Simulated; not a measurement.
C₄H₁₂Cl₂NiSe₂⁺, that is cis-NiCl2(SeMe2)2 with one electron fewer. The state is a doublet with charge 1. Geometry PBE-D4/def2-SVP, that of the neutral singlet; atoms count from 1.

```
atom   x (Å)   y (Å)   z (Å)
 Ni1   0.743   0.053   0.349
 Cl2   2.152   1.679   0.757
 Cl3   2.132  -1.377   1.258
 Se4  -0.746  -1.656  -0.137
  C5  -0.908  -2.638   1.554
  C6   0.384  -2.970  -1.057
  H7   0.117  -2.743   1.960
  H8  -1.398  -3.610   1.355
  H9  -1.536  -2.023   2.224
 H10   1.312  -3.065  -0.459
 H11  -0.174  -3.922  -1.147
 H12   0.606  -2.558  -2.059
Se13  -0.768   1.549  -0.576
 C14   0.312   2.597  -1.834
 C15  -0.912   2.932   0.809
 H16   1.258   2.842  -1.313
 H17  -0.262   3.493  -2.136
 H18   0.503   1.950  -2.710
 H19   0.121   3.167   1.133
 H20  -1.443   3.807   0.387
 H21  -1.494   2.495   1.641
```

Single mean-field runs in def2-TZVP are fitted with def2-universal-jkfit.

Question: Estimate the Mulliken populations from the PBE0/def2-TZVP orbitals of the program.

Answer: 
```
atom  charge (e)  spin (α − β)  d electrons
 Ni1        0.18          1.21         8.50
 Cl2       -0.24         -0.04            –
 Cl3       -0.24         -0.04            –
 Se4        0.31         -0.06            –
  C5       -0.40          0.00            –
  C6       -0.39          0.00            –
  H7        0.20          0.00            –
  H8        0.19          0.00            –
  H9        0.18          0.00            –
 H10        0.20          0.00            –
 H11        0.19          0.00            –
 H12        0.18          0.00            –
Se13        0.31         -0.06            –
 C14       -0.40          0.00            –
 C15       -0.39          0.00            –
 H16        0.20          0.00            –
 H17        0.19          0.00            –
 H18        0.18          0.00            –
 H19        0.20          0.00            –
 H20        0.19          0.00            –
 H21        0.18          0.00            –
```
Mulliken values depend strongly on the basis.

Question: Where does the spin sit?

Answer: Summed by element: Ni 1.21, Cl -0.09, Se -0.12, C 0.00, H -0.01, of 1 unpaired in all. Largest on single atoms: Ni1 1.21, Se4 -0.06, Se13 -0.06.

Question: And the Mayer bond orders between heavy atoms (over 0.3)?

Answer: Ni1–Cl2 0.87 (2.19 Å); Ni1–Cl3 0.87 (2.19 Å); Ni1–Se4 0.74 (2.32 Å); Ni1–Se13 0.74 (2.32 Å); Se4–C5 0.99 (1.96 Å); Se4–C6 0.99 (1.96 Å); Se13–C14 0.99 (1.96 Å); Se13–C15 0.99 (1.96 Å).
